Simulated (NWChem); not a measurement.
|  | SMILES | formula | geometry optimised at |
|---|---|---|---|
| A | CC[Te]I | C2H5ITe | PBE0/def2-SVP |
| B | F[SiH](I)I | SiHI2F | PBE-D3(BJ)/def2-SVP |
| C | [OH][SnH]([Cl])[Cl] | SnH2OCl2 | PBE0/def2-SVP |
| D | [CH3][Sn]([F])([F])[F] | CH3F3Sn | PBE-D3(BJ)/def2-SVP |

Rank by dipole moment, lowest first, as NWChem gives it at M05-2X/def2-SVP; def2 core potentials past Kr. Flexible species stand in one conformer each, which need not be the lowest.

C (0.87 D), B (1.25 D), A (2.66 D), D (4.97 D)
